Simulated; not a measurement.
Species: La XXXVII. Configuration: [Ne] 3s1.5 3p6 3d3 4p0.5 (fractional occupations, a model configuration).

Method: Dirac Kohn-Sham, LDA (Slater exchange, Perdew-Wang correlation), spin-unpolarised, spherical densities, point nucleus; open shells fill j = l - 1/2 first; computed with a radial shooting solver on a logarithmic mesh with Libxc functionals.

Energy parts (hartree):
| part | energy |
|---|---|
| total | -7493.3180 |
| kinetic | 8079.3540 |
| electron-nucleus | -16745.5601 |
| Hartree | 1306.1294 |
| exchange-correlation | -133.2412 |

Orbitals (lengths in bohr, moments of r in powers of bohr; r(90%) holds 90 % of the orbital's charge):
orbital,occ.,eigenvalue (hartree),r(90%)
1s1/2,2,-1489.877,0.0452
2s1/2,2,-292.8179,0.165
2p1/2,2,-280.6233,0.146
2p3/2,4,-265.2608,0.154
3s1/2,1.5,-105.4807,0.389
3p1/2,2,-100.7505,0.378
3p3/2,4,-97.18459,0.391
3d3/2,3,-89.74178,0.354
3d5/2,0,-88.91855,0.358
4s1/2,0,-53.17670,0.727
4p1/2,0.5,-51.17957,0.726
4p3/2,0,-49.90880,0.744
4d3/2,0,-46.88555,0.728
4d5/2,0,-46.58884,0.733

The highest occupied level is 4p1/2 at -1392.7 eV. The configuration is held as typed, so some empty levels lie below it. The density falls to 0.001 e/bohr^3 at r = 1.06 bohr. Summed over all electrons, <r^2> = 1.017 bohr^2, which gives a Langevin (diamagnetic) susceptibility term of -0.805 x 10^-6 cm^3/mol.

Run on one thread of a shared host, so times are rough (Arm Neoverse N1): 0.12 s of CPU time, 0.12 s wall, 13 iterations on 2476 mesh points.
